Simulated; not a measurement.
Reaction (atomization): `[CH3][Sn]([CH3])([CH3])[Cl]` → 3 C• + Cl• + 9 H• + Sn•

Program: an electronic-structure code. Geometries: PBE0-D4/def2-TZVP. ΔE: electronic, gas phase. CCSD(T)/CBS adds triple-zeta CCSD(T) − MP2 to the extrapolated MP2 energy (def2 sets, frozen cores). This one scheme is used for every species, atoms too. DFT in def2-TZVPP. Open shells (•) are unrestricted, without spin–orbit coupling. Spin–orbit coupling would lower the free atoms: a little for C, Cl; strongly for Sn. def2 core potentials past Kr. Bonds to Sn are less sure, by a few kJ/mol each and by 10 to 20 or more in all where they break to atoms, as the def2 sets lack core-valence functions.

```tsv
level	ΔE (kJ/mol)
BHLYP-D4	4848.8
ωB97X-V	4966.1
HF/def2-SVP	3738.6
SCS-MP2/def2-QZVPP	4951.3
```

Q: What does CCSD(T)/CBS give? (Best estimate.)

A: The calculation gave: +4979.3 kJ/mol. The listed levels differ from it by -130.5, -13.2, -1240.7, -28.0 kJ/mol.

Largest T1 diagnostic among the species: 0.011.

At CCSD(T), def2-SVP lies −288.8 kJ/mol from the extrapolated value and def2-TZVPP −119.9 kJ/mol: correlation converges slowly with the basis, and small sets miss more of it in the bonded molecule than in its fragments. Leaving LDA and LC-ωPBE aside and taking each functional with its dispersion term where it has one, the values, not all of them listed here, spread over 150.7 kJ/mol, from BHLYP-D4 to PBE-D4. LDA lies +593.8 kJ/mol from PBE without D4, its usual overbinding. From BLYP to BHLYP (50 % exact exchange), in def2-TZVPP and without D4, ΔE moves by −27.9 kJ/mol: exact exchange takes away binding that semilocal exchange gives to molecules.

For atomizations the MP2-based limit and the directly extrapolated one differ by several kJ/mol either way, and by 10 to 25 for some Ge, Se and Sn compounds, so smaller differences from it don't rank the levels.

Wall times of runs on species here (14 atoms): BHLYP-D4/def2-TZVPP single point, 8.5 s; PBE-D4/def2-TZVPP single point, 11 s; LC-wPBE/def2-TZVPP single point, 13 s; MP2/def2-QZVPP single point, 13 s; CCSD(T)/def2-SVP single point, 15 s; PBE0-D4/def2-TZVP vibrational analysis, 2.7 min. They ran on one NVIDIA H100 GPU, with 2 threads of AMD EPYC 7R13. The hosts and some GPUs were shared, so the times are rough. The program was a development build.
